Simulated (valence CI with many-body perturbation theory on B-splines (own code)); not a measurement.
## Questions on Md LX

Computed by relativistic CI+MBPT: six valence electrons over a frozen Dirac-Fock core [Kr], radial functions for each j: 7 s, 7 p, 8 d, 6 f, 4 g, 1 h, with the one-electron correlation potential Σ1, the two-electron term Σ2, the three-electron term Σ3, Breit, model QED; selected CI, second order for the rest, scaled by the run's own slope (own B-spline code, finite nucleus).

No measured spectrum was set against this ion. As an estimate, large intervals hold to a few tenths of a per cent, small ones and those within an open d or f shell to about a per cent. Among the levels kept, up to 680 cm⁻¹ of a level comes from second order outside the variational space, and about a tenth of that is noise between levels of different J, which matters for small intervals. The list stops below the first excitations out of the core. Only levels of the ground parity were solved; by the run's estimate the other parity begins above the list, which can be wrong where configurations are misplaced.

Levels are named by their leading jj configuration (3d3/2^4 stands for four electrons in 3d with j = 3/2), which in mixed levels can hold well under half, so a name can repeat and another be missing.

Rates and lifetimes use the calculated energies. Strong lines usually hold to 10 to 20 %, long lifetimes can be off by a factor of two.

Question: What is the ground level?

Answer: (4d3/2^4 4d5/2^2) J=4, composition 42 % 4d⁶ ³F + 24 % 4d⁶ ⁵D + 16 % 4d⁶ ¹G, g = 1.212.

Question: What is the ionisation energy?

Answer: 3847 eV; NIST lists 3845 ± 7 eV (theoretical).

Question: How well does LS coupling describe the low levels?

Answer: Among the lowest 20 levels the leading LS term, summed over configurations, holds 51 % on average. For single configurations the figures are 51 % in LS and 99 % in jj coupling. Terms mix most in the J = 2 level at 863860 cm⁻¹, where the leading one holds 30 %.

Question: Name the longest-lived excited levels whose lifetime is computed, and their main decay.

Answer: (4d3/2^4 4d5/2^2) J=2 at 37732 cm⁻¹ lives 85.2 s, mostly by E2 to (4d3/2^4 4d5/2^2) J=4; (4d3/2^4 4d5/2^2) J=0 at 134770 cm⁻¹ lives 195 ms, mostly by E2 to (4d3/2^4 4d5/2^2) J=2; (4d3/2^3 4d5/2^3) J=6 at 750570 cm⁻¹ lives 832 μs, mostly by E2 to (4d3/2^4 4d5/2^2) J=4.

The run behind this took 18 min of wall time on one thread of Intel Xeon at 2.3 GHz. The host was shared with other jobs, which can slow a run.
